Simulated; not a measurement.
All-electron atom: Md III in [Rn] 5f13.

All-electron calculation, scalar-relativistic Kohn-Sham, r2SCAN, spin-polarised, spherical densities, finite nucleus; open shells are filled with parallel spins first (spin-orbit coupling, left out, can overturn this in heavy ions); meta-GGA in the generalised Kohn-Sham scheme; Fermi nuclear charge, rms radius 5.89 fm (estimated from 0.836 A^(1/3) + 0.57 fm). Program: a radial shooting solver on a logarithmic mesh with Libxc functionals.

Energy parts (hartree):
| part | energy |
|---|---|
| total | -35612.0112 |
| kinetic | 43759.0246 |
| electron-nucleus | -91842.5241 |
| Hartree | 13032.2085 |
| exchange-correlation | -560.7202 |

Orbitals (lengths in bohr, moments of r in powers of bohr; r(max) is where P^2 peaks):
| orbital | occ. | eigenvalue (hartree) | <r> | <r^4> | r(max) |
|---|---|---|---|---|---|
| 1s up | 1 | -5379.324 | 0.01181 | 1.171e-07 | 0.006774 |
| 1s down | 1 | -5379.324 | 0.01181 | 1.171e-07 | 0.006774 |
| 2s up | 1 | -1045.641 | 0.04949 | 0.00001525 | 0.04153 |
| 2s down | 1 | -1045.641 | 0.04949 | 0.00001525 | 0.04153 |
| 2p up | 3 | -836.4804 | 0.04751 | 0.00001548 | 0.03659 |
| 2p down | 3 | -836.4803 | 0.04751 | 0.00001548 | 0.03659 |
| 3s up | 1 | -272.5948 | 0.1280 | 0.0005355 | 0.1184 |
| 3s down | 1 | -272.5868 | 0.1280 | 0.0005355 | 0.1184 |
| 3p up | 3 | -215.5886 | 0.1345 | 0.0006938 | 0.1236 |
| 3p down | 3 | -215.5801 | 0.1345 | 0.0006938 | 0.1236 |
| 3d up | 5 | -172.9994 | 0.1232 | 0.0005453 | 0.1017 |
| 3d down | 5 | -172.9929 | 0.1231 | 0.0005453 | 0.1017 |
| 4s up | 1 | -73.72608 | 0.2746 | 0.01032 | 0.2626 |
| 4s down | 1 | -73.72252 | 0.2747 | 0.01032 | 0.2626 |
| 4p up | 3 | -55.13290 | 0.2999 | 0.01511 | 0.2852 |
| 4p down | 3 | -55.13088 | 0.2999 | 0.01511 | 0.2852 |
| 4d up | 5 | -38.81971 | 0.3100 | 0.01857 | 0.2877 |
| 4d down | 5 | -38.81698 | 0.3100 | 0.01857 | 0.2877 |
| 4f up | 7 | -22.45547 | 0.2996 | 0.01871 | 0.2462 |
| 4f down | 7 | -22.44908 | 0.2996 | 0.01870 | 0.2462 |
| 5s up | 1 | -17.41843 | 0.5582 | 0.1689 | 0.5346 |
| 5s down | 1 | -17.39805 | 0.5579 | 0.1686 | 0.5345 |
| 5p up | 3 | -11.48263 | 0.6334 | 0.2878 | 0.5990 |
| 5p down | 3 | -11.45464 | 0.6330 | 0.2872 | 0.5987 |
| 5d up | 5 | -5.86437 | 0.7302 | 0.5522 | 0.6661 |
| 5d down | 5 | -5.83180 | 0.7300 | 0.5522 | 0.6657 |
| 5f up | 7 | -0.76019 | 1.069 | 4.416 | 0.8024 |
| 5f down | 6 | -0.73104 | 1.077 | 4.650 | 0.8028 |
| 6s up | 1 | -2.87815 | 1.233 | 4.185 | 1.122 |
| 6s down | 1 | -2.85447 | 1.236 | 4.232 | 1.123 |
| 6p up | 3 | -1.51273 | 1.565 | 11.51 | 1.372 |
| 6p down | 3 | -1.49845 | 1.571 | 11.69 | 1.375 |

The highest occupied level is 5f down at -19.893 eV. Spin moment in Bohr magnetons: 1.

Cost: the calculation behind this took 0.24 s of wall time on one thread (processor not recorded).
